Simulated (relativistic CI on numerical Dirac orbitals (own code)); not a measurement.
# At LXXIX: sensitivity of the levels to the model

Base calculation: Dirac-Coulomb-Breit CI, separate exchange-only KLI orbitals for each configuration, QED by a radiative potential, unscaled Slater integrals.

CI space (outside the closed core 1s2): 2s2.2p3, 2s.2p4, 2p5, 2s2.2p2.3s, 2p4.3s, 2s2.2p2.3p, 2p4.3p, 2p4.3d, 2s2.2p2.3d, 2s.2p3.3s, 2s.2p3.3p, 2s.2p3.3d, 2s2.2p2.4s, 2s2.2p2.4p, 2s2.2p2.4d, 2s2.2p2.4f. Levels of other configurations are missing.

The lowest level and the first level of each name with at least 55 % of one term (blank where a level has no safe partner in the second run):

| Level | Base (eV) | Shift (eV) |
| --- | --- | --- |
| 2s2.2p3 2P°_3/2 | 0.0 | 0.0 |
| 2s2.2p3 4S°_3/2 | 2679.3 | +30.8 |
| 2s2.2p3 2D°_5/2 | 2701.9 | +46.4 |
| 2s2.2p3 2P°_1/2 | 2769.5 | +26.2 |
| 2s.2p4 4P_5/2 | 3116.8 | +11.3 |
| 2s.2p4 2S_1/2 | 3247.5 | -5.5 |
| 2s.2p4 4P_3/2 | 5831.9 | +32.3 |
| 2s.2p4 2D_5/2 | 5875.7 | +49.2 |
| 2s.2p4 2P_1/2 | 5961.4 | +31.6 |
| 2s.2p4 2D_3/2 | 5967.3 | +40.4 |
| 2p5 2P°_3/2 | 6450.7 | +5.8 |
| 2p5 2P°_1/2 | 9168.0 | +36.6 |
| 2s2.2p2.3s 4P_3/2 | 14296.1 | +50.5 |
| 2s2.2p2.3s 2P_1/2 | 14308.5 | +50.7 |

At this charge energies of transitions that change n are usually good to better than 1 %, and those within a shell (Δn = 0) to a few per cent.

Problem. One thing was changed in a second run, which moved the levels as shown. Which?
A. QED terms removed
B. configuration mixing switched off
C. Breit term removed

Solution. C. Breit term removed. The Breit term mainly narrows fine-structure intervals, so removing it widens them.

LS names give the leading component of a level, which can be under half, so a name can repeat, a term be missing and a line seem to break the LS rules.

Timing: of two timed runs behind this, the shorter needed 0.48 s of wall time and the longer 1 s, on one thread (processor not recorded).
